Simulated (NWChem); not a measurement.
System meant: C$_{2}$H$_{5}$BClN; SMILES of its parts BCl.CC#N

Here is an NWChem input.

```
start job
memory heap 200 mb stack 900 mb global 1100 mb
geometry units angstroms noautoz
  B      1.070051     1.004294     0.007176
  H      1.794071     1.055856    -0.970971
  H      1.666999     1.098945     1.064749
  Cl    -0.387081     2.140793    -0.107818
  C     -0.546111    -2.815877    -0.000112
  C      0.035712    -1.492573    -0.003430
  N      0.490611    -0.437226     0.002172
  H     -1.630090    -2.738863    -0.169917
  H     -0.367820    -3.302279     0.969871
  H     -0.100175    -3.425527    -0.799234
end
basis spherical
  * library def2-svp
end
dft
  odft
  mult 2
  xc b3lyp
  iterations 150
  mulliken
end
task dft energy
```

End of the output:

```
                                 NWChem DFT Module
                                 -----------------

 Summary of "ao basis" -> "ao basis" (spherical)
 ------------------------------------------------------------------------------
       Tag                 Description            Shells   Functions and Types
 ---------------- ------------------------------  ------  ---------------------
 B                          def2-svp                 6       14   3s2p1d
 H                          def2-svp                 3        5   2s1p
 Cl                         def2-svp                 8       18   4s3p1d
 C                          def2-svp                 6       14   3s2p1d
 N                          def2-svp                 6       14   3s2p1d

 Summary of "ao basis" -> "ao basis" (spherical)
 ------------------------------------------------------------------------------
       Tag                 Description            Shells   Functions and Types
 ---------------- ------------------------------  ------  ---------------------
 B                          def2-svp                 6       14   3s2p1d
 H                          def2-svp                 3        5   2s1p
 Cl                         def2-svp                 8       18   4s3p1d
 C                          def2-svp                 6       14   3s2p1d
 N                          def2-svp                 6       14   3s2p1d

  number of electrons :                   46
  multiplicity        :                    2
 ------------------------------------------------------------------------
  no. of electrons and multiplicity not compatible                  46
 ------------------------------------------------------------------------
 ------------------------------------------------------------------------
  current input line :
    25: task dft energy
 ------------------------------------------------------------------------
 ------------------------------------------------------------------------
 There is an error in the input file
 ------------------------------------------------------------------------
 For more information see the NWChem manual at https://nwchemgit.github.io

0: no. of electrons and multiplicity not compatible:Received an Error in Communication
```

Task: What is wrong, and how is it mended?

Result: The input was rejected before any calculation. Cause: the multiplicity doesn't fit the number of electrons (an even count wants an odd multiplicity, and the reverse). This input runs:
```
start job
memory heap 200 mb stack 900 mb global 1100 mb
geometry units angstroms noautoz
  B      1.070051     1.004294     0.007176
  H      1.794071     1.055856    -0.970971
  H      1.666999     1.098945     1.064749
  Cl    -0.387081     2.140793    -0.107818
  C     -0.546111    -2.815877    -0.000112
  C      0.035712    -1.492573    -0.003430
  N      0.490611    -0.437226     0.002172
  H     -1.630090    -2.738863    -0.169917
  H     -0.367820    -3.302279     0.969871
  H     -0.100175    -3.425527    -0.799234
end
basis spherical
  * library def2-svp
end
dft
  xc b3lyp
  iterations 150
  mulliken
end
task dft energy
```
It converges to -618.80178 Ha (B3LYP/def2-SVP).
